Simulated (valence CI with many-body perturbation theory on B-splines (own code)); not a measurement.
Questions on Bk25+

Computed by relativistic CI+MBPT: four valence electrons over a frozen Dirac-Fock core [Xe] 4f14, a basis of 9 s, 9 p, 10 d, 8 f, 5 g, 3 h, 1 i functions for each j, with the one-electron correlation potential Σ1, the two-electron term Σ2, the three-electron term Σ3, Breit, model QED; selected CI, second order for the rest (own B-spline code, finite nucleus).

No measured levels were compared; by estimate terms of the open shell hold to 2 to 4 % of their energy, and close levels can change places. Only levels of the ground parity were solved; by the run's estimate the other parity begins above the list, which can be wrong where configurations are misplaced.

Levels are named by their leading jj configuration (3d3/2^4 stands for four electrons in 3d with j = 3/2), which in mixed levels can hold well under half, so a name can repeat and another be missing.

Rates and lifetimes use the calculated energies. Strong lines usually hold to 10 to 20 %, long lifetimes can be off by a factor of two.

Problem. What is the ground level?

Solution. (5d3/2^4) J=0, composition 59 % 5d⁴ ³P + 27 % 5d⁴ ⁵D + 13 % 5d⁴ ¹S.

Problem. What is the ionisation energy?

Solution. 702.02 eV; NIST lists 700 ± 4 eV (theoretical).

Problem. How well does LS coupling describe the low levels?

Solution. Among the lowest 20 levels the leading LS term, summed over configurations, holds 48 % on average. For single configurations the figures are 48 % in LS and 96 % in jj coupling. Terms mix most in the J = 4 level at 129620 cm⁻¹, where the leading one holds 28 %.

Problem. Name the longest-lived excited levels whose lifetime is computed, and their main decay.

Solution. (5d3/2^3 5d5/2) J=3 at 139040 cm⁻¹ lives 92.6 ms, mostly by M1 to (5d3/2^3 5d5/2) J=4. The lifetime of (5d3/2^3 5d5/2) J=4 is too uncertain to give, and may be longer.

The run behind this needed 4.9 min on one thread of AMD EPYC 7R43 (Zen 3). The host was shared, so the time is rough.
